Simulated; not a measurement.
Ideal-gas functions of C2H4BFO, SMILES `C=C(F)BO` at 298.15 K and 1 bar, from a frequency run at PBE0-D4/def2-TZVP.

Molar mass 73.86 g/mol, point group Cs (symmetry number 1), electronic degeneracy 1, moments of inertia 50.98, 128.834, 179.814 u Å². Harmonic wavenumbers (cm⁻¹, unscaled): 132, 191, 391, 422, 566, 725, 769, 790, 902, 940, 945, 1016, 1181, 1263, 1386, 1433, 1713, 2645, 3176, 3275, 3828.

Use S(trans) = R[1.5 ln M + 2.5 ln T − 1.1517]; rotational temperatures θ = 24.2544 K / I; S(rot) = R[ln(√π/σ · √(T³/θAθBθC)) + 1.5]; for each mode x = 1.438777 ν̃/T, S = R[x/(eˣ − 1) − ln(1 − e⁻ˣ)] and H = RT x/(eˣ − 1); 1 cm⁻¹ = 0.0119627 kJ/mol; R = 8.31446 J/(mol·K).

Problem. By hand: the entropy, in J/(mol·K).

Solution. Translation 162.5. Rotation: θ = 0.4758, 0.1883, 0.1349 K, giving 106.6. Vibration, mode by mode: 12.20, 9.28, 4.17, 3.70, 2.14, 1.16, 0.98, 0.90, 0.58, 0.50, 0.49, 0.37, 0.19, 0.13, 0.08, 0.07, 0.02, 0.00, 0.00, 0.00, 0.00, in all 37.0. Electronic 0.0. Sum 306.1 J/(mol·K).

Problem. By hand: H − E and G − E in kJ/mol, counted from the electronic energy.

Solution. Zero-point energy ½ × 27689 × 0.0119627 = 165.6; thermal vibration 6.7; translation, rotation and pV give 4 RT = 9.9. H − E = 182.2 kJ/mol, and G − E = 182.2 − 298.15 × 306.1/1000 = 90.9 kJ/mol.

Vibration gives 12 % of the entropy, 12.2 J/(mol·K) of it from the mode under 150 cm⁻¹: soft modes count most, and the harmonic formula is weakest for them. The sum counts one conformer and one mirror image; others add a mixing term.

Wall times of runs on this molecule (9 atoms): PBE0-D4/def2-TZVP relaxation, 27 s; PBE0-D4/def2-TZVP vibrational analysis, 2.2 min. They ran on 2 threads of Arm Neoverse V2. The hosts were shared with other jobs. The program was a development build.
